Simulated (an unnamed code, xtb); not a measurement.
**Relative energy of two isomers of CH7BN2O**

Structure a: `COB(N)N`, a singlet. Structure b: `CNB(N)O`, a singlet. Both are isolated molecules in the gas phase, relaxed with PBE0-D4/def2-SVP; the shapes shown needn't be the lowest conformers.

a (Å):

```xyz
12

C     0.8190    1.6036   -0.2003
B    -0.4664   -0.4192    0.1255
N     0.6528   -1.2424   -0.1809
N    -1.7362   -0.9555    0.4605
O    -0.3724    0.9600    0.1124
H     0.6615    2.6919   -0.1478
H     1.6342    1.3510    0.5054
H     1.1715    1.3675   -1.2233
H     1.5610   -0.8770   -0.4216
H     0.6124   -2.2501   -0.1793
H    -1.9488   -1.9391    0.5093
H    -2.5116   -0.3461    0.6739
```

b (Å):

```yaml
atoms:
  - { symbol: C, position_ang: [-0.8589, -1.2213, 0.8944] }
  - { symbol: B, position_ang: [0.9881, 0.4026, 0.2689] }
  - { symbol: N, position_ang: [-0.3761, 0.0156, 0.3473] }
  - { symbol: N, position_ang: [1.3748, 1.6289, -0.3531] }
  - { symbol: O, position_ang: [1.9221, -0.4632, 0.8054] }
  - { symbol: H, position_ang: [-1.5235, -1.0736, 1.7661] }
  - { symbol: H, position_ang: [-1.4161, -1.8269, 0.1553] }
  - { symbol: H, position_ang: [-0.0032, -1.8209, 1.2327] }
  - { symbol: H, position_ang: [-1.0904, 0.6384, -0.0034] }
  - { symbol: H, position_ang: [2.3108, 2.0029, -0.3058] }
  - { symbol: H, position_ang: [0.7063, 2.2906, -0.7192] }
  - { symbol: H, position_ang: [2.8255, -0.1792, 0.6565] }
```

Runs give these differences E(b) − E(a): GFN2-xTB −4.6 kcal/mol; HF/STO-3G +1.1 kcal/mol (at GFN2-xTB geometries); r2SCAN-D4/def2-SVP −3.5 kcal/mol (at GFN2-xTB geometries).

Question: Estimate E(b) − E(a) at the level CCSD(T)/def2-SVP + ΔMP2/def2-TZVPP.

Answer: Calculated at CCSD(T)/def2-SVP + ΔMP2/def2-TZVPP: E(b) − E(a) = −3.7 kcal/mol, so structure b lies lower.

Level by level:

```csv
level,geometry,E(b) − E(a) (kcal/mol),departure from the last row (kcal/mol),"job, with rough time for the two"
GFN2-xTB,GFN2-xTB,−4.6,−0.9,optimisation
HF/STO-3G,GFN2-xTB,+1.1,+4.8,"single point, 0.34 s"
r2SCAN-D4/def2-SVP,GFN2-xTB,−3.5,+0.2,"single point, 3.9 s"
PBE0-D4/def2-SVP,PBE0-D4/def2-SVP,−4.1,−0.4,"optimisation, 60 s"
HF/def2-SVP,PBE0-D4/def2-SVP,−3.1,+0.6,part of the CCSD(T) run
MP2/def2-SVP,PBE0-D4/def2-SVP,−4.8,−1.1,part of the CCSD(T) run
CCSD(T)/def2-SVP,PBE0-D4/def2-SVP,−4.2,−0.5,single point
CCSD(T)/def2-SVP + ΔMP2/def2-TZVPP,PBE0-D4/def2-SVP,−3.7,,"single point, 36 s"
```

As drawn, b has 1 C–N, 1 O–H in place of 1 C–O, 1 N–H.

HF/STO-3G puts the two in the other order. The largest departure from CCSD(T)/def2-SVP + ΔMP2/def2-TZVPP is that of HF/STO-3G, 4.8 kcal/mol. The last row adds to CCSD(T) the change of the MP2 difference between the two basis sets, here +0.5 kcal/mol.

With harmonic frequencies from PBE0-D4/def2-SVP (ideal gas, rigid rotor, one conformer each, 298.15 K, 1 atm): on the last row, ΔE + ΔZPE = −3.3, ΔH = −3.4, ΔG = −3.3 kcal/mol.

The correlated steps freeze 5 core orbitals. Run with the unnamed code, xtb 6.7.1; the last row on 2 threads of Arm Neoverse V1 on a shared host.
